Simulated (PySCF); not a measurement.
# Dipole response of Rn⁺ (radon, charge +1)

[Xe] 4f14 5d10 6s2 6p5, 2P determinant. Calculation: PySCF 2.14, in aug-cc-pwCVTZ-PP with ECP60MDF (8s7p6d4f1g, 96 functions); a scalar-relativistic core potential. Coupled (time-dependent) response in atomic units; α is the mean over directions.

```
method  mean α (bohr³)         α xx, yy, zz  C₆ (like pair)  S(−4)
 TPSSh           22.28  20.88, 22.98, 22.98           229.1  76.06
  BLYP           22.68  21.21, 23.42, 23.42           231.5  82.38
```

S(−4) is the Cauchy moment in α(ω) = α(0) + S(−4) ω² + …

Spin-orbit coupling is absent.

α(iu) at TPSSh:

```
u (hartree)  α(iu) (bohr³)
          0          22.28
     0.0500          22.09
      0.100          21.55
      0.200          19.68
      0.300          17.29
      0.500          12.77
      0.750          8.844
       1.00          6.441
       1.50          3.933
       2.00          2.721
       3.00          1.577
       5.00         0.7368
```

For an ion, C₆ is the dispersion term alone; charge-induced terms of lower order in 1/R come first.

The components differ because the open shell of this determinant is not spherical; for a pure term their mean is the scalar polarisability.

Energies and moments cover only the electrons outside the core potential. Spin-orbit coupling, absent here, splits the open shell strongly.
